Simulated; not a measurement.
Ag(CO)(SeMe) (C2H3AgOSe). Charge 0, multiplicity 1. Geometry relaxed at PBE-D4/def2-SVP.

Cartesian coordinates in Å:
```
Ag 1.361 0.236 0.700
C 3.273 -0.242 0.337
O 4.358 -0.530 0.100
Se -0.928 0.839 1.180
C -1.868 0.031 -0.370
H -1.512 0.465 -1.321
H -2.942 0.269 -0.244
H -1.742 -1.067 -0.383
```

In the def2 sets Ag takes a core potential; there is no spin–orbit coupling. The relaxation made no stability test and no search for a lower SCF solution.

Problem. Estimate the harmonic wavenumbers at RKS PBE-D4/def2-SVP (unscaled). Is this a minimum?

Solution. 42, 47, 97, 125, 229, 290, 309, 360, 571, 856, 876, 1237, 1395, 1398, 2108, 2993, 3103, 3112 cm⁻¹. Yes, no mode is imaginary beyond noise. Zero-point energy 114.5 kJ/mol. It took 43 s on 4 threads of Arm Neoverse V1 on a shared host.
